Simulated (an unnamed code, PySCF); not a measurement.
Reaction 2 R1 → P1, each structure at its B3LYP-D3(BJ)/def2-TZVP stationary point, reached from a drawn start (curvature not checked).
R1, CS2 (SMILES [S+]#C[S-]) (charge 0, multiplicity 1):
```xyz
3

S      0.0000     0.0000    -1.5527
C      0.0000     0.0000     0.0000
S      0.0000     0.0000     1.5527
```
P1, C2S4 (SMILES [S+]#C[S-].[S+]#C[S-]) (charge 0, multiplicity 1):
```xyz
6

S     -1.7460     0.0000    -1.5517
C     -1.7557     0.0000     0.0000
S     -1.7460     0.0000     1.5517
S      1.7460     1.5517     0.0000
C      1.7557     0.0000     0.0000
S      1.7460    -1.5517     0.0000
```

P less R. No zero-point or thermal terms. One arrangement of each flexible species, with no search for the lowest. No counterpoise correction.

Cores are frozen in the correlated methods. CBS(a, b) extrapolates the correlation energy as X⁻³ and adds the Hartree–Fock energy of set b.

The values were computed with the unnamed code (Gaussian orbitals); PySCF for the D3/D4 terms. All values are computed, each at the level named.

The comparison value is -10.3 kJ/mol (MP2/CBS(aug-cc-pV(T+d)Z, aug-cc-pV(Q+d)Z) + ΔCCSD(T)/aug-cc-pV(T+d)Z). It is a level with limits of its own, not the exact answer.

Question: Order these levels by how close they come to the comparison value for the reaction energy, closest first: revPBE-D3(BJ)/def2-TZVPPD, PBE0/def2-TZVPPD, B97M-V/def2-TZVPPD, B3LYP/def2-TZVPPD, BHLYP-D3(BJ)/def2-TZVPPD. Give each level's value less the comparison value.

Answer: BHLYP-D3(BJ)/def2-TZVPPD (0.0 kJ/mol), revPBE-D3(BJ)/def2-TZVPPD (-1.4 kJ/mol), B97M-V/def2-TZVPPD (2.9 kJ/mol), PBE0/def2-TZVPPD (11.1 kJ/mol), B3LYP/def2-TZVPPD (16.3 kJ/mol)

The unnamed code is a quantum-chemistry and plane-wave program.
